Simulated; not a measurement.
The mendelevium ion Md2+ inside a hard spherical wall (all orbitals vanish at R), configuration held at [Rn] 5f13 and not refilled when levels cross. Method: scalar-relativistic Kohn-Sham, PBE, spin-unpolarised, spherical densities, finite nucleus; Fermi nuclear charge, rms radius 5.89 fm (estimated from 0.836 A^(1/3) + 0.57 fm); computed with a radial shooting solver on a logarithmic mesh with Libxc functionals. Eigenvalues in eV, with the zero of energy where the potential of the charges vanishes at infinity; a dash marks a level that is unbound or too diffuse for the functional's potential to be trusted. A positive occupied level is held by the wall or, in an anion where self-interaction has pushed it up, behind a barrier. The pressure on the wall is -dE/dV.

R (bohr)  E (hartree)  kinetic (hartree)    e(5d)    e(6s)    e(6p)    e(5f)  e(7s, empty)  e(6d, empty)  pressure (GPa)
free      -35607.6931          43749.029  -156.46  -76.712  -40.211  -20.337       -15.917       -12.964               0
15        -35607.6931          43749.029  -156.46  -76.712  -40.211  -20.337       -15.917       -12.964        < 0.0001
12        -35607.6931          43749.029  -156.46  -76.712  -40.211  -20.337       -15.917       -12.964        < 0.0001
8         -35607.6931          43749.029  -156.45  -76.711  -40.210  -20.337       -15.899       -12.952        0.000427
3.5       -35607.5127          43750.427  -153.49  -74.315  -37.854  -17.594        -2.292        -6.409            87.3
3         -35607.0404          43753.487  -149.11  -70.851  -33.960  -13.527        13.222         1.039             442
1.5       -35557.8174          43963.584  -42.045   60.834   140.18   100.96        456.18        238.30          179000

Cost: 7 timed runs behind this took 0.14 to 0.19 s of wall time each (median 0.18 s), on one thread (processor not recorded).
